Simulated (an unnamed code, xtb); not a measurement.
System: AlH3 (charge 0, triplet; an excited state, the ground state being the planar singlet). The structure below is AlH with a side-on H2 ligand. SMILES of the parent species: [AlH3]
Coordinates optimised at B3LYP-D3(BJ)/def2-TZVP (unnamed code):
```xyz
4

Al    -0.0999    -0.1304     0.1604
H      1.2990     0.2345     0.8184
H     -0.1687     1.0685    -1.2813
H      0.1679     0.3922    -1.6217
```
Charge 0, spin multiplicity 3.

Harmonic wavenumbers from GFN2-xTB (xtb, at its own optimised geometry, a saddle point with no H–H bond; negative means imaginary), cm⁻¹: -40, 411, 896, 977, 1272, 1517.

**Question.** Give the harmonic wavenumbers at B3LYP-D3(BJ)/def2-TZVP (unnamed code, finite differences of forces, unscaled).

**Answer.** 507, 682, 769, 1182, 1852, 2952 cm⁻¹. Zero-point energy 11.4 kcal/mol.

**Question.** From these and the geometry, give the ideal-gas thermochemistry at 298.15 K and 1 atm (rigid rotor, harmonic oscillator).

**Answer.** Point group Cs, rotational symmetry number 1. Rotational constants 195.7, 72.75, 57.18 GHz. S(trans) 36.13, S(rot) 16.63, S(vib) 1.25, S(elec, spin only) 2.18, S 56.2 cal/(mol K). H(298) - H(0) 2.65 kcal/mol; G - E(el) -2.7 kcal/mol.
